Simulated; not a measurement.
Consider the redistribution: `B[SiH2]CS[SiH3]` + `NB1OC1F` → `N[SiH2]CS[SiH3]` + `BB1OC1F`.

Gas-phase electronic energies from the program, PBE0-D4/def2-TZVP geometries. CCSD(T)/CBS is the MP2 limit (def2-TZVPP, def2-QZVPP) plus CCSD(T) − MP2 in def2-TZVPP, frozen cores. DFT in def2-TZVPP. B3LYP here is the variant with VWN-RPA as its local correlation; programs differ in this. One conformer a species, not always the lowest.

```json
{"level": "B3LYP-D4", "ΔE (kJ/mol)": "27.9"}
{"level": "B2PLYP", "ΔE (kJ/mol)": "26.1"}
{"level": "PBE", "ΔE (kJ/mol)": "30.8"}
{"level": "r2SCAN", "ΔE (kJ/mol)": "24.0"}
{"level": "PBE0", "ΔE (kJ/mol)": "32.2"}
{"level": "HF/def2-TZVPP", "ΔE (kJ/mol)": "25.6"}
{"level": "CCSD/def2-TZVPP", "ΔE (kJ/mol)": "28.0"}
{"level": "MP2/def2-QZVPP", "ΔE (kJ/mol)": "22.4"}
```

Q: What does CCSD(T)/CBS give? (Estimate.)

A: The calculation gave: +25.1 kJ/mol. The listed levels differ from it by 2.8, 1.0, 5.7, -1.1, 7.1, 0.5, 2.9, -2.7 kJ/mol.

Largest T1 diagnostic among the species: 0.016.

CCSD(T)/CBS has its own doubt, a few kJ/mol and more with outer-core shells, so smaller differences from it don't rank the levels.

Wall times of runs on species here: PBE0-D4/def2-TZVP vibrational analysis (3 runs), 1.8 to 3.7 min each. They ran on 2 to 4 threads of Arm Neoverse V1 or Arm Neoverse V2. Shared hosts; development build.
